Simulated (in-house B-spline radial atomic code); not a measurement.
Ionisation energies along the 12-electron series, configuration [Ne] 3s2, as differences of self-consistent energies. NIST's values go from ground level to ground level; the uncertainty of those that are theory runs from under 0.1 % in few-electron ions to several per cent in heavy many-electron ones. Computed with a radial B-spline atomic code at the basis-set limit: non-relativistic Hartree-Fock, average of the configuration, point nuclei.

This level leaves out relativity, spin-orbit splitting included, which matters for heavy ions.

```tsv
ion	configuration after	ionisation energy (eV)	IE/(q+1)² (eV)	-ε less Coulomb ΔSCF (eV)	tabulated value (eV)	tabulated kind	computed minus tabulated (eV)
Bk85+	[Ne] 3s1	11850.0	1.6022	0.18315	13720	tabulated theory	-1870
Cf86+	[Ne] 3s1	?	?	?	?	tabulated theory	?
Es87+	[Ne] 3s1	12391.9	1.6002	0.18323	14460	tabulated theory	-2068
Fm88+	[Ne] 3s1	?	?	?	?	tabulated theory	?
Md89+	[Ne] 3s1	12945.9	1.5983	0.1833	15200	tabulated theory	-2254
No90+	[Ne] 3s1	13227.4	1.5973	0.18333	15600	tabulated theory	-2373
Lr91+	[Ne] 3s1	13512.0	1.5964	0.18337	16000	tabulated theory	-2488
Rf92+	[Ne] 3s1	13799.6	1.5955	0.1834	16400	tabulated theory	-2600
```

**Question.** Fill in the row of Cf86+.

**Answer.** ionisation energy (eV): 12119.4; IE/(q+1)² (eV): 1.6012; -ε less Coulomb ΔSCF (eV): 0.18319; tabulated value (eV): 14080; computed minus tabulated (eV): -1961.

**Question.** Fill in the row of Fm88+.

**Answer.** ionisation energy (eV): 12667.4; IE/(q+1)² (eV): 1.5992; -ε less Coulomb ΔSCF (eV): 0.18326; tabulated value (eV): 14800; computed minus tabulated (eV): -2133.

Time and hardware: 16 timed runs behind this needed 0.02 to 0.04 s of wall time each (median 0.03 s), on one thread (processor not recorded).
